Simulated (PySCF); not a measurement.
BH3N, charge +1, multiplicity 1. Atoms are numbered in the order given.

```xyz
5

B      0.0000     0.0000     0.7861
N      0.0000     0.0000    -0.5289
H      0.0000     0.0000     1.9563
H      0.0000    -0.8529    -1.0922
H      0.0000     0.8529    -1.0922
```
Charge +1, spin multiplicity 1.

Geometry optimised at TPSSh-D3(BJ)/def2-TZVP. The multiplicity is an assumed one; other spin states were not compared. The isomer is the one that the SMILES or the coordinates give; other isomers of the formula were not compared.

Level of theory: ωB97X/def2-TZVPD (PySCF).

Mulliken values depend strongly on the basis, most of all with diffuse functions as here. ESP charges are fitted to the potential on shells at 1.4 to 2.0 van der Waals radii. Atomic charges (e):

```tsv
atom	ESP fit	meta-Löwdin	Mulliken	IAO
B1	0.83	0.55	0.18	0.61
N2	-0.96	-0.37	-0.13	-0.51
H3	0.06	0.14	0.26	0.14
H4	0.53	0.34	0.34	0.38
H5	0.53	0.34	0.34	0.38
```
